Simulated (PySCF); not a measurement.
## Effect of structural changes

Computed, not measured: TDDFT B3LYP/def2-SVPD circular dichroism and optical rotation, one conformer, gas phase in PySCF. Geometry: GFN2-xTB.

Each molecule in one low-energy conformer. The parent is B[Si@@H]1C[C@H]1CF.

The molecule is flexible and this is one conformer; a measurement averages over conformers.

Task: How does the specific rotation at 589.3 nm (origin-invariant length gauge) change along this series?
- B[Si@@H]1C[C@H]1CF (base)
- B[Si@@H]1C[C@@H]1CF (diastereomer)

Result: 
```csv
molecule,[α]589 (deg dm⁻¹ (g/mL)⁻¹),S1 (eV),"R(S1), velocity form (10⁻⁴⁰ esu² cm²)"
B[Si@@H]1C[C@H]1CF,-143.6,3.90,-0.2
B[Si@@H]1C[C@@H]1CF,+314.6,3.90,+18.0
```
The specific rotation at 589.3 nm (origin-invariant length gauge) is lowest for B[Si@@H]1C[C@H]1CF and highest for B[Si@@H]1C[C@@H]1CF.

Run times: of two timed runs behind this (inputs of 14 atoms), the shorter needed 39 s of wall time and the longer 40 s, on one thread of Arm Neoverse V1. The hosts were shared, so the times are rough.
